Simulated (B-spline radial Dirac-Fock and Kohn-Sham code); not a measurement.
**How the binding energies of Ac⁴⁺ add up**

System: actinium as Ac⁴⁺, configuration [Xe] 4f14 5d10 6s2 6p5; nuclear rms radius 5.6697 fm (A = 227).

Input file task.json (cfg lists n, l and occupation; rrms is the nuclear radius in fm):

```json
{"items": [{
  "Z": 89,
  "q": 4,
  "cfg": [[1, 0, 2], [2, 0, 2], [2, 1, 6], [3, 0, 2], [3, 1, 6], [3, 2, 10], [4, 0, 2], [4, 1, 6], [4, 2, 10], [4, 3, 14], [5, 0, 2], [5, 1, 6], [5, 2, 10], [6, 0, 2], [6, 1, 5]],
  "A": 227,
  "rrms": 5.6697,
  "do": ["binding"]
}]}
```

Launch: `python xray_run.py task.json out`

Level of theory: Dirac-Fock ΔSCF + Breit + QED; a radial finite-basis atomic code. Correlation energy is missing from these numbers. Energies are counted from the vacuum level. Subshells whose hole state is unreliable or did not converge are left out.

All terms are in eV, carry their sign (relaxation lowers the binding energy) and add up to the binding energy; ⟨r⟩ is the mean radius of the orbital in the initial state.

```
subshell  −ε (Koopmans)  relaxation    Gaunt  retardation  self-energy  vacuum polarisation  binding energy  ⟨r⟩ (bohr)
      1s       107551.7      -99.75  -472.98        45.39      -298.74                71.17        106796.8       0.014
      2s        20045.0      -58.93   -56.32         4.29       -47.72                10.89         19897.2       0.059
   2p1/2        19279.9      -64.53   -95.48         9.38        -3.39                 1.11         19127.0       0.048
   2p3/2        16026.0      -59.06   -61.52        14.36        -4.26                -0.34         15915.2       0.058
      3s         5105.1      -32.29   -10.84         0.79       -11.18                 2.53          5054.1       0.154
   3p1/2         4759.1      -33.80   -18.60         1.51        -1.05                 0.28          4707.5       0.146
   3p3/2         4008.0      -30.79   -11.50         2.85        -1.10                -0.10          3967.3       0.163
   3d3/2         3457.6      -34.38    -8.22         0.78         0.76                -0.12          3416.4       0.141
   3d5/2         3303.9      -33.37    -5.69         0.85         0.36                -0.11          3265.9       0.146
      4s         1338.7      -13.61    -2.34         0.16        -2.91                 0.66          1320.7       0.337
   4p1/2         1183.5      -13.72    -4.17         0.32        -0.20                 0.07          1165.8       0.337
   4p3/2          988.6      -12.14    -2.28         0.65        -0.22                -0.04           974.5       0.371
   4d3/2          738.6      -12.34    -1.20         0.09         0.23                -0.04           725.4       0.370
   4d5/2          702.2      -11.86    -0.62         0.11         0.14                -0.04           690.0       0.381
   4f5/2          373.4      -12.46     0.23        -0.10         0.20                -0.03           361.2       0.375
   4f7/2          364.3      -12.21     0.49        -0.10         0.17                -0.03           352.6       0.381
      5s          328.0       -4.26    -0.42         0.02        -0.66                 0.15           322.8       0.719
   5p1/2          267.1       -4.02    -0.77         0.04        -0.01                 0.01           262.3       0.753
   5d3/2          131.0       -2.87    -0.06        -0.01         0.07                -0.01           128.1       0.942
   5d5/2          124.5       -2.70     0.04         0.00         0.05                -0.01           121.9       0.970
      6s          82.55       -0.63    -0.06         0.00        -0.13                 0.03           81.76       1.594
      6p          58.29       -0.46    -0.07         0.01         0.00                 0.00           57.77       1.930
```

For the deepest level, K (1s), the Breit terms make up -0.400 % of the binding energy, QED -0.213 % and orbital relaxation -0.093 %.

Spin-orbit splittings: 2p 3211.8 eV, 3p 740.2 eV, 3d 150.5 eV, 4p 191.2 eV, 4d 35.43 eV, 4f 8.58 eV, 5d 6.23 eV.

Going to the tabulated ground configuration of the next ion removes an electron from P2,3 (6p), computed at 57.77 eV. NIST lists 55 ± 1.9 eV as the ionisation energy of this species (theoretical), -2.77 eV from the computed value. Where a p, d or f shell is open in either ion the computed value averages over both j values and all terms, while the table refers to the lowest levels; that difference holds spin-orbit splitting (largest in heavy or highly charged ions), term energies where several electrons share open shells, and correlation, and it can reach 10 % or more.
